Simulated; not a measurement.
Reactions of C4H10Mg, SMILES `C[CH2][Mg][CH2]C`.

Calculated with an electronic-structure code (gas phase, PBE0-D4/def2-TZVP geometries, no zero-point term in ΔE). CBS: MP2 limit from def2 TZ/QZ plus the TZ coupled-cluster correction, frozen cores. This one scheme is used for every species. DFT in def2-TZVPP. Triplets are unrestricted, without spin–orbit coupling. Elements past krypton have def2 core potentials. For Br, Ge, Mg, Sb outer-core shells are correlated without core-valence functions, which leaves a few kJ/mol of doubt a bond. Scalar relativity is left out up to krypton. Each species was taken in one conformer, which may not be the lowest.

| reaction | HF/CBS(def2) (kJ/mol) | PBE0-D4 (kJ/mol) | ωB97X-V (kJ/mol) | CCSD(T)/CBS(def2) (kJ/mol) |
| --- | --- | --- | --- | --- |
| `C[CH2][Mg][CH2]C` + `[SiH3]OBS` → `CSBO[SiH3]` + `C[CH2][Mg][CH3]` | -13 | -18 | -18 | -18 |
| `C[CH2][Mg][CH2]C` + `CCC(C)CO` → `C[CH2][Mg][OH]` + `CCCC(C)CC` | -204 | -194 | -201 | -206 |
| `C[CH2][Mg][CH2]C` + `C[CH2][Ge][NH2]` → `C[CH2][Mg][NH2]` + `C[CH2][Ge][CH2]C` | 7 | 10 | 8 | 6 |
| `C[CH2][Mg][CH2]C` + H₂ → `C[CH2][Mg][CH3]` + CH₄ | -110 | -93 | -94 | -93 |
| `C[CH2][Mg][CH2]C` → `C[CH2][Mg][CH3]` + `[CH2]` (triplet) | 264 | 408 | 421 | 411 |
| `C[CH2][Mg][CH2]C` + H–F → `C[CH2][Mg][F]` + ethane | -248 | -219 | -230 | -218 |
| `C[CH2][Mg][CH2]C` + `BN[SiH3]` → `BN([SiH3])CC` + `C[CH2][MgH]` | 27 | 27 | 23 | 36 |
| `C[CH2][Mg][CH2]C` + HBr → `C[CH2][Mg][Br]` + ethane | -291 | -256 | -259 | -253 |
| `C[CH2][Mg][CH2]C` + NH₃ → `C[CH2][Mg][NH2]` + ethane | -107 | -90 | -97 | -93 |
| `C[CH2][Mg][CH2]C` + `[SH][SbH2]` → `C[CH2][SbH][SH]` + `C[CH2][MgH]` | -16 | -16 | -18 | -15 |

Largest T1 diagnostic: 0.013, for `[SiH3]OBS`.

Wall times of runs on species here (2 to 23 atoms): PBE0-D4/def2-TZVPP single point (24 runs), 0.05 to 20 s each on 2 to 4 threads, plus one NVIDIA H100 GPU for 4 of the runs; PBE0-D4/def2-TZVP vibrational analysis (21 runs), 0.15 s to 7.2 min each on 2 to 4 threads, plus one NVIDIA H100 GPU for 2 of the runs. They ran on various AMD EPYC, Arm Neoverse and Intel Xeon processors (where recorded). Some hosts and some GPUs were shared, so the times are rough. The program was a development build.
